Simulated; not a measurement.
Problem. Predict a relaxed structure of [closo-1-CB4 (H on C)]- (CH5B4⁻), charge -1, singlet, at B3LYP-D4/def2-SVPD.

Solution. 
```xyz
10

B     0.648    0.647    0.532
B    -1.033   -0.022    0.232
B    -0.201    0.904   -0.887
B     0.392   -0.654   -0.735
C     0.181   -0.813    0.798
H     1.398    1.325    1.194
H    -2.196   -0.104    0.551
H     0.350   -1.579    1.550
H    -0.389    1.752   -1.720
H     0.850   -1.456   -1.515
```
Point group C3v (tolerance 0.1 Å). This is one stationary point.

The B3LYP-D4/def2-SVPD relaxation behind this (10 atoms in its input) took 12 s on 2 threads of Intel Xeon Platinum 8259CL. The host was shared with other jobs. The program was a development build.
